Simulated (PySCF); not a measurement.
ammonia (H3N), singlet, geometry from GFN2-xTB.

PySCF was given this input:
```python
from pyscf import gto, scf, dft, solvent

mol = gto.Mole()
mol.atom = '''
    N    -0.000889    0.002201    0.110024
    H     0.015877    0.938466   -0.275490
    H     0.812490   -0.488757   -0.240501
    H    -0.822147   -0.465118   -0.254176
'''
mol.basis = 'aug-cc-pvdz'
mol.charge = 0
mol.spin = 0
mol.verbose = 4
mol.build()

mf = dft.RKS(mol)
mf.xc = 'b3lyp'
mf = mf.PCM()
mf.with_solvent.method = 'IEF-PCM'
mf.with_solvent.eps = 32.613
mf.with_solvent.r_probe = 0.5
mf.kernel()
```

Q: Predict the total energy from B3LYP/aug-cc-pVDZ, IEF-PCM(methanol) in PySCF.

A: -56.5736 Eh

Q: Predict the nuclear repulsion energy from B3LYP/aug-cc-pVDZ, IEF-PCM(methanol).

A: 11.9448 Eh

Q: Predict the HOMO-LUMO gap from B3LYP/aug-cc-pVDZ, IEF-PCM(methanol).

A: 7.11 eV

Q: Predict the Mulliken (on the basis functions themselves) charges in atom order from B3LYP/aug-cc-pVDZ, IEF-PCM(methanol).

A: N1 0.12, H2 -0.04, H3 -0.04, H4 -0.04. The signs are an artefact of Mulliken's partition with diffuse functions: nitrogen is the negative end of ammonia.
